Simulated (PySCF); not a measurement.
# Where the electron goes

Species: C₅H₈NP.
Cartesian coordinates in Å at the GFN2-xTB level; atoms count from 1:
```xyz
15
C5H8NP angstrom
C      2.520    0.753   -0.154
C      1.300    0.246   -0.836
C      0.431   -0.603   -0.302
P     -1.052   -1.136   -1.205
C     -2.322   -0.483    0.036
C     -2.330    0.948   -0.026
N     -2.303    2.090   -0.088
H      2.613    0.343    0.849
H      2.483    1.840   -0.090
H      3.407    0.489   -0.730
H      1.133    0.614   -1.841
H      0.575   -0.987    0.703
H     -1.088   -2.430   -0.656
H     -3.308   -0.869   -0.237
H     -2.063   -0.805    1.049
```

Computed, not measured: TDDFT B3LYP/def2-SVPD, vertical, gas phase, core orbitals frozen in the response in PySCF.

Kohn–Sham orbitals with the atoms that hold most of them (Löwdin shares over 4%, at most four atoms; ? is withheld):

| orbital | ε (eV) | atoms |
| --- | --- | --- |
| HOMO-3 | -9.21 | N7 47%, C6 36%, C5 8% |
| HOMO-2 | -8.91 | N7 38%, C6 28%, P4 10%, C5 9% |
| HOMO-1 | -7.71 | ? |
| HOMO | -7.34 | P4 54%, C3 15%, C5 11%, C2 5% |
| LUMO | -0.79 | ? |
| LUMO+1 | -0.15 | P4 20%, H13 16%, C5 12%, N7 11% |
| LUMO+2 | 0.17 | P4 26%, C6 14%, N7 13%, C5 12% |

Question: Which atoms hold the LUMO, and with what shares?

Answer: C2 (bonded to 2 C and H) 29%; C3 (bonded to C, P and H) 20%; P4 (bonded to 2 C and H) 13%; C5 (bonded to C, P and 2 H) 8%. By element: carbon 58% or more, phosphorus 13%.

Question: Which atoms hold the HOMO-1, and with what shares?

Answer: C3 (bonded to C, P and H) 34%; C2 (bonded to 2 C and H) 26%; P4 (bonded to 2 C and H) 13%; C1 (bonded to C and 3 H) 7%. By element: carbon 67% or more, phosphorus 13%.

Question: The HOMO–LUMO gap is 6.55 eV. Where does the response calculation put the lowest singlet, and from which orbitals?

Answer: S1 is at 5.54 eV (f = 0.026), 1.01 eV below the gap, made of HOMO→LUMO (90%), HOMO-1→LUMO (9%). 

Question: Give energy, strength and leading configuration of S1, S2 and S4, and follow the Löwdin shares of the leading atoms from the occupied to the empty orbital.

Answer: 
- S1 (5.54 eV, f 0.026), HOMO→LUMO (90%): P4 54% → 13%, C3 15% → 20%, C2 5% → 29%
- S2 (6.28 eV, f 0.0009), HOMO→LUMO+1 (95%): P4 54% → 20%, C3 15% → at most 11%, H13 at most 6% → 16%
- S4 (6.63 eV, f 0.021), HOMO-1→LUMO+1 (78%): C3 34% → at most 11%, C2 26% → at most 11%, P4 13% → 20%, H13 at most 7% → 16%

One conformer stands for the species.

Cost: the TDDFT B3LYP/def2-SVPD run behind this (15 atoms in its input) took 80 s (wall time) on one thread (processor not recorded).
